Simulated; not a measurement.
Results of a calculation; reference values are marked as such.
Q: Spin polarisation of the 4f11 shell in neutral holmium. Start: [Xe] 4f(up 5.5, down 5.5) 6s2; electrons of 4f are moved from spin down to spin up, other shells keep equal spins. Code: a radial shooting solver on a logarithmic mesh with Libxc functionals. Model: scalar-relativistic Kohn-Sham, PBE, spin-polarised, spherical densities, finite nucleus; Fermi nuclear charge, rms radius of each element as measured or else 0.836 A^(1/3) + 0.57 fm. Estimate the energy gained and the exchange splitting at a moment of 3 Bohr magnetons.

A: At moment 3 the spin-polarisation energy is -1.673 eV and the 4f exchange splitting 2.228 eV, that is 0.743 eV per Bohr magneton; E = -I m^2/4 would give I = 0.743 eV.

Cost: of two timed runs behind this, the shorter took 0.39 s of wall time and the longer 0.4 s, on one thread (processor not recorded).
